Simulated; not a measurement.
The numbers below are computed, except where a source is named.
All-electron atom: Yb2+ in [Kr] 4d10 4f14 5s1 5p6 5f1 (not the ground configuration).

Level of theory: scalar-relativistic Kohn-Sham, PBE, spin-polarised, spherical densities, point nucleus; open shells are filled with parallel spins first (spin-orbit coupling, left out, can overturn this in heavy ions) (a radial shooting solver on a logarithmic mesh with Libxc functionals).

Energy parts (eV):
| part | energy |
|---|---|
| total | -382499.01 |
| kinetic | 416889.30 |
| electron-nucleus | -939968.98 |
| Hartree | 148527.06 |
| exchange-correlation | -7946.39 |

Orbitals (lengths in bohr, moments of r in powers of bohr; <r^-3> diverges for s and p1/2; r(max) is where P^2 peaks):
\begin{tabular}{lrrrrrr}
orbital & occ. & eigenvalue (eV) & <r^4> & r(max) & <r^-3> & <r^2> \\ \hline
1s up & 1 & -61271.91 & 7.550e-07 & 0.01237 & - & 0.0005297 \\
1s down & 1 & -61271.79 & 7.550e-07 & 0.01237 & - & 0.0005297 \\
2s up & 1 & -10401.88 & 0.0001161 & 0.07057 & - & 0.008208 \\
2s down & 1 & -10401.80 & 0.0001161 & 0.07057 & - & 0.008208 \\
2p up & 3 & -9169.717 & 0.00008917 & 0.05756 & 15980 & 0.006714 \\
2p down & 3 & -9169.641 & 0.00008917 & 0.05756 & 15980 & 0.006714 \\
3s up & 1 & -2363.591 & 0.004340 & 0.1994 & - & 0.05367 \\
3s down & 1 & -2363.522 & 0.004340 & 0.1994 & - & 0.05367 \\
3p up & 3 & -1992.227 & 0.004610 & 0.1966 & 3486 & 0.05419 \\
3p down & 3 & -1992.155 & 0.004610 & 0.1966 & 3486 & 0.05419 \\
3d up & 5 & -1540.484 & 0.003595 & 0.1603 & 458.1 & 0.04509 \\
3d down & 5 & -1540.412 & 0.003594 & 0.1603 & 458.1 & 0.04509 \\
4s up & 1 & -485.1913 & 0.1054 & 0.4552 & - & 0.2691 \\
4s down & 1 & -485.0616 & 0.1053 & 0.4552 & - & 0.2690 \\
4p up & 3 & -363.4206 & 0.1406 & 0.4765 & 788.8 & 0.3062 \\
4p down & 3 & -363.2726 & 0.1403 & 0.4765 & 789.0 & 0.3060 \\
4d up & 5 & -203.2223 & 0.2187 & 0.4913 & 87.11 & 0.3654 \\
4d down & 5 & -203.0103 & 0.2176 & 0.4913 & 87.22 & 0.3647 \\
4f up & 7 & -28.2366 & 1.664 & 0.4843 & 12.48 & 0.7598 \\
4f down & 7 & -27.7948 & 1.643 & 0.4838 & 12.58 & 0.7528 \\
5s up & 1 & -80.2902 & 3.770 & 1.067 & - & 1.596 \\
5s down & 0 & -79.2734 & 3.804 & 1.067 & - & 1.602 \\
5p up & 3 & -51.8807 & 7.504 & 1.218 & 102.4 & 2.210 \\
5p down & 3 & -50.9603 & 7.656 & 1.220 & 101.4 & 2.229 \\
5f up & 1 & -6.4717 & 1902 & 5.183 & 0.1058 & 35.93 \\
\end{tabular}

The highest occupied level is 5f up at -6.472 eV. The configuration is held as typed, so some empty levels lie below it. Summed over all electrons, <r^2> = 68.40 bohr^2, which gives a Langevin (diamagnetic) susceptibility term of -54.2 x 10^-6 cm^3/mol.

Cost: the calculation behind this took 0.28 s (wall time) on one thread (processor not recorded).
